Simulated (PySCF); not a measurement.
Species: C₃H₆O₂Si.
Bonds: C1–C2 (double), C2–Si3, Si3–C4, C4–O5 (double), C4–O6. Hydrogens: H7, H8 on C1; H9 on C2; H10, H11 on Si3; H12 on O6.

Method: PBE0-D3(BJ)/def2-SVP geometry optimisation, gas phase in PySCF 2.14.0; density fitting, grid level 1; the optimiser is geomeTRIC in internal coordinates, started from a GFN2-xTB structure.

Step 5: E = -15160.7175 eV
```
atom  x, y, z in Å  |  force x, y, z in eV/Å
C1      2.5654   -0.0543   -0.5869    0.009   0.023  -0.005
C2      1.3239   -0.4311   -0.2647   -0.019  -0.050  -0.008
Si3    -0.0150    0.6990    0.3731   -0.009   0.017  -0.014
C4     -1.6396   -0.3423    0.3428    0.058   0.092   0.008
O5     -1.6744   -1.5212    0.1002   -0.050  -0.035   0.006
O6     -2.7368    0.3735    0.6294    0.006  -0.065  -0.014
H7      2.9030    0.9852   -0.4989    0.009  -0.006  -0.008
H8      3.3092   -0.7691   -0.9572   -0.009   0.009   0.006
H9      1.0409   -1.4864   -0.3803    0.002   0.014   0.019
H10    -0.2138    1.9125   -0.4743    0.028   0.009   0.012
H11     0.2092    1.1373    1.7846   -0.009  -0.007   0.000
H12    -3.4908   -0.2416    0.6009   -0.017  -0.002  -0.001
```

Step 6: E = -15160.7198 eV
```
atom  x, y, z in Å  |  force x, y, z in eV/Å
C1      2.5515   -0.0416   -0.6243    0.056  -0.002  -0.022
C2      1.3403   -0.4387   -0.2218   -0.036  -0.075  -0.013
Si3    -0.0084    0.6811    0.4108   -0.027   0.029  -0.033
C4     -1.6414   -0.3459    0.3351    0.112   0.225   0.038
O5     -1.6864   -1.5231    0.0919   -0.093  -0.098   0.002
O6     -2.7323    0.3930    0.5915    0.004  -0.151  -0.022
H7      2.8625    1.0102   -0.6171   -0.026  -0.012   0.001
H8      3.3002   -0.7566   -0.9854   -0.011   0.021   0.006
H9      1.0923   -1.5092   -0.2667    0.007   0.051   0.025
H10    -0.1943    1.9052   -0.4246    0.055   0.014   0.026
H11     0.1946    1.0945    1.8334   -0.018  -0.008  -0.006
H12    -3.4975   -0.2072    0.5458   -0.022   0.005  -0.003
```

Step 7: E = -15160.7281 eV
```
atom  x, y, z in Å  |  force x, y, z in eV/Å
C1      2.4788   -0.0275   -0.7474    0.108   0.060  -0.058
C2      1.3987   -0.4452   -0.0804   -0.058  -0.232   0.020
Si3     0.0147    0.6345    0.5377   -0.041   0.057  -0.091
C4     -1.6327   -0.3473    0.3003    0.241   0.509   0.129
O5     -1.7031   -1.5177    0.0465   -0.188  -0.241  -0.030
O6     -2.7045    0.4497    0.4648   -0.029  -0.307  -0.035
H7      2.6475    1.0274   -0.9983   -0.030  -0.036   0.023
H8      3.2568   -0.7279   -1.0778   -0.053   0.050   0.003
H9      1.2961   -1.5256    0.1108   -0.001   0.126   0.024
H10    -0.1137    1.9055   -0.2368    0.108   0.013   0.052
H11     0.1357    0.9455    1.9965   -0.024  -0.015  -0.029
H12    -3.4933   -0.1100    0.3528   -0.033   0.016  -0.008
```

Problem. Estimate the geometry and energy of step 8. (The exact step hangs on the optimiser's Hessian estimate; all steps are aligned on step 7, rigid shifts and turns removed.)

Solution. E = -15160.7337 eV, largest force 0.649 eV/Å
```
atom  x, y, z in Å  |  force x, y, z in eV/Å
C1      2.3925   -0.0338   -0.8253    0.144   0.001  -0.067
C2      1.4451   -0.4465    0.0223   -0.039  -0.197   0.044
Si3     0.0362    0.6061    0.6229   -0.074   0.041  -0.058
C4     -1.6147   -0.3371    0.2690    0.263   0.566   0.176
O5     -1.6966   -1.5042    0.0077   -0.224  -0.251  -0.052
O6     -2.6743    0.4889    0.3702   -0.017  -0.342  -0.059
H7      2.4188    0.9834   -1.2367   -0.040  -0.038   0.048
H8      3.2010   -0.7016   -1.1502   -0.053   0.048  -0.006
H9      1.4814   -1.4904    0.3751   -0.003   0.152  -0.027
H10    -0.0319    1.9139   -0.0954    0.100   0.000   0.046
H11     0.0922    0.8335    2.1009   -0.021  -0.001  -0.035
H12    -3.4687   -0.0506    0.2082   -0.037   0.021  -0.009
```

The energy changes by -0.0056 eV. The first-order estimate −F·Δx gives -0.0118 eV and the mean of the old and new forces, exact on a quadratic surface, -0.0046 eV. The step makes an angle of 89° with the force vector and moves no atom by more than 0.333 Å.

The cost below is that of the whole optimisation. On one thread, x86-64 server, on a shared host, this took 37 s wall.
